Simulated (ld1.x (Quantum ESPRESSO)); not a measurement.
## Nb PAW: all-electron and pseudo phase curves

ld1.x (Quantum ESPRESSO) 7.5 input, shortened:

```
&input
   title='Nb', zed=41., rel=1, dft='PBESOL', iswitch=3,
   config='[Kr] 4d4 5s1 5p0'
 /
 &inputp
   pseudotype=3, lpaw=.true., tm=.true., lloc=-2, rcloc=2.80,
   nlcc=.true.,
   which_augfun='PSQ', rmatch_augfun_nc=.true.
 /
6
5S  1  0   1.00   0.00  2.85  3.10  0.0
5S  1  0   0.00   0.40  2.85  3.10  0.0
4P  2  1   6.00   0.00  2.15  2.60  0.0
5P  3  1   0.00   0.00  2.15  2.60  0.0
4D  3  2   4.00   0.00  1.50  1.60  0.0
4D  3  2   0.00   0.60  1.50  1.60  0.0
 &test
   configts(1)='4p6 4d4 5s1 5p0'
 /
```

The phase is arctan(r·u′/u) with u = r·R(r), unwrapped; energies in Ry, scanned from -5 to 5 Ry. A pole is an energy at which the radial function vanishes at the test radius. The pseudo phase is shifted by a multiple of π to meet the all-electron one at the reference energy, and phase errors are pseudo minus all-electron; the curves can meet again beyond the range given. Levels narrower than the energy grid can be missing from the lists of poles. n/a: not evaluated, since a narrow level or a reset projector energy made the automatic matching unsafe.

| channel | radius (bohr) | reference energy (Ry) | poles, all-electron | poles, pseudo | unbroken range about the reference energy with phases within 0.05 rad | phase error 1 Ry above the reference energy (rad) |
| --- | --- | --- | --- | --- | --- | --- |
| s | 3.34 | -0.29 | 0.96 | 0.95, 3.33 | n/a | n/a |
| p | 3.34 | -0.08 | -2.52, 1.80 | -2.52, 1.79 | the whole range | -0.000 |
| d | 3.34 | -0.22 | 0.01, 3.45 | 0.01, 3.47 | the whole range | -0.000 |

Phases in the d channel:

```json
{"E (Ry)": "-5.00", "all-electron": "1.437", "pseudo": "1.437"}
{"E (Ry)": "-4.48", "all-electron": "1.429", "pseudo": "1.429"}
{"E (Ry)": "-3.96", "all-electron": "1.420", "pseudo": "1.420"}
{"E (Ry)": "-3.44", "all-electron": "1.409", "pseudo": "1.409"}
{"E (Ry)": "-2.92", "all-electron": "1.394", "pseudo": "1.394"}
{"E (Ry)": "-2.40", "all-electron": "1.375", "pseudo": "1.375"}
{"E (Ry)": "-1.88", "all-electron": "1.348", "pseudo": "1.348"}
{"E (Ry)": "-1.36", "all-electron": "1.303", "pseudo": "1.303"}
{"E (Ry)": "-0.84", "all-electron": "1.198", "pseudo": "1.198"}
{"E (Ry)": "-0.32", "all-electron": "-0.064", "pseudo": "-0.064"}
{"E (Ry)": "0.20", "all-electron": "-1.704", "pseudo": "-1.704"}
{"E (Ry)": "0.72", "all-electron": "-1.933", "pseudo": "-1.933"}
{"E (Ry)": "1.24", "all-electron": "-2.492", "pseudo": "-2.491"}
{"E (Ry)": "1.76", "all-electron": "-4.051", "pseudo": "-4.049"}
{"E (Ry)": "2.28", "all-electron": "-4.489", "pseudo": "-4.487"}
{"E (Ry)": "2.80", "all-electron": "-4.625", "pseudo": "-4.623"}
{"E (Ry)": "3.32", "all-electron": "-4.698", "pseudo": "-4.696"}
{"E (Ry)": "3.84", "all-electron": "-4.753", "pseudo": "-4.750"}
{"E (Ry)": "4.36", "all-electron": "-4.809", "pseudo": "-4.802"}
{"E (Ry)": "4.88", "all-electron": "-4.885", "pseudo": "-4.869"}
```

Time and hardware: the run behind this took 2.6 s of wall time on one thread (processor not recorded).
